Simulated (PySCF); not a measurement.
What builds the second ionisation energy along the 6p block

Calculated with PySCF 2.14 from differences of total energies of unrestricted determinants, without spin-orbit coupling. Each column adds one step, in eV (sums use unrounded values): valence MP2, valence CCSD, valence triples, then the next inner shell at CCSD(T) (Tl 5s 5p 5d, Pb 5s 5p 5d, Bi 5s 5p 5d, Po 5s 5p 5d, At 5s 5p 5d). References (NIST) marked * lie between the lowest fine-structure levels; the others compare directly ((s) semi-empirical, (t) theoretical).

| element | UHF | + MP2 | + CCSD | + (T) | + inner shell | sum | reference |
| --- | --- | --- | --- | --- | --- | --- | --- |
| Tl [Xe] 4f14 5d10 6s2 → [Xe] 4f14 5d10 6s1 (x2c-TZVPPall with one added diffuse shell each of s, p, d, f type, spin-free X2C) | 18.395 | 0.531 | 0.191 | 0.000 | 1.071 | 20.189 | 20.428 |
| Pb [Xe] 4f14 5d10 6s2 6p1 → [Xe] 4f14 5d10 6s2 (x2c-TZVPPall with one added diffuse shell each of s, p, d, f type, spin-free X2C) | 13.237 | 0.174 | 0.047 | 0.011 | 0.108 | 13.577 | 13.869 |
| Bi [Xe] 4f14 5d10 6s2 6p2 → [Xe] 4f14 5d10 6s2 6p1 (x2c-TZVPPall with one added diffuse shell each of s, p, d, f type, spin-free X2C) | 15.349 | 0.264 | 0.036 | 0.015 | 0.101 | 15.765 | 16.703 * |
| Po [Xe] 4f14 5d10 6s2 6p3 → [Xe] 4f14 5d10 6s2 6p2 (x2c-TZVPPall with one added diffuse shell each of s, p, d, f type, spin-free X2C) | 17.513 | 0.346 | 0.010 | 0.019 | 0.086 | 17.973 | 19.3 ± 1.7 (s) * |
| At [Xe] 4f14 5d10 6s2 6p4 → [Xe] 4f14 5d10 6s2 6p3 (x2c-TZVPPall with one added diffuse shell each of s, p, d, f type, spin-free X2C) | 16.668 | 0.611 | 0.127 | 0.023 | 0.091 | 17.519 | 17.88 ± 0.02 (s) * |

What remains against the references is mostly basis incompleteness and, for starred values, spin-orbit coupling.

These are valence bases, so the inner-shell step is incomplete.
